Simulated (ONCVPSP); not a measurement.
## polonium: what ONCVPSP 4.0.1 does with a changed input

Command:

```bash
oncvpspr.x < Po.dat > Po.out
```

Input:

```
# ATOM AND REFERENCE CONFIGURATION
# atsym  z   nc   nv     iexc    psfile
  Po 84.00   12    3        4      upf
#
#   n    l    f
    1    0    2.00
    2    0    2.00
    2    1    6.00
    3    0    2.00
    3    1    6.00
    3    2   10.00
    4    0    2.00
    4    1    6.00
    4    2   10.00
    4    3   14.00
    5    0    2.00
    5    1    6.00
    5    2   10.00
    6    0    2.00
    6    1    2.00
#
# PSEUDOPOTENTIAL AND OPTIMIZATION
# lmax
    2
#
#   l,   rc,      ep,       ncon, nbas, qcut
    0    1.45    0.00    3    8    4.10
    1    2.25    0.00    3    8    4.40
    2    1.65    0.00    2    8    8.60
#
# LOCAL POTENTIAL
# lloc, lpopt,  rc(5),   dvloc0
    0    5    1.45    0.00
#
# VANDERBILT-KLEINMAN-BYLANDER PROJECTORs
# l, nproj, debl
    0    0    1.50
    1    1    1.10
    2    3    1.50
#
# MODEL CORE CHARGE
# icmod, fcfact, rcfact
    4    0.50    0.00
#
# LOG DERIVATIVE ANALYSIS
# epsh1, epsh2, depsh
   -3.00    5.00    0.02
#
# OUTPUT GRID
# rlmax, drl
    6.00    0.01
#
# TEST CONFIGURATIONS
# ncnf
    4
# nvcnf
#   n    l    f
    3
    5    2   10.00
    6    0    2.00
    6    1    4.00
#
    3
    5    2   10.00
    6    0    2.00
    6    1    3.00
#
    3
    5    2   10.00
    6    0    2.00
    6    1    1.00
#
    3
    5    2   10.00
    6    0    2.00
    6    1    3.50
#
```

This is an input that runs to its end, with one change: ncon of l = 2 set to 2.

Question: How does the run end?

Answer: The program refuses the input: "test_data: must have 3 <= ncon <= 5, l= 2".

```
ONCVPSP  (Optimized Norm-Conservinng Vanderbilt PSeudopotential)
relativistic version 4.0.1

test_data: must have 3 <= ncon <= 5, l=   2
test_data: must have ncon+2 <= nbas <= ncon+5, l=   2
ERROR: test_data found   2 ERROR; stopping
```
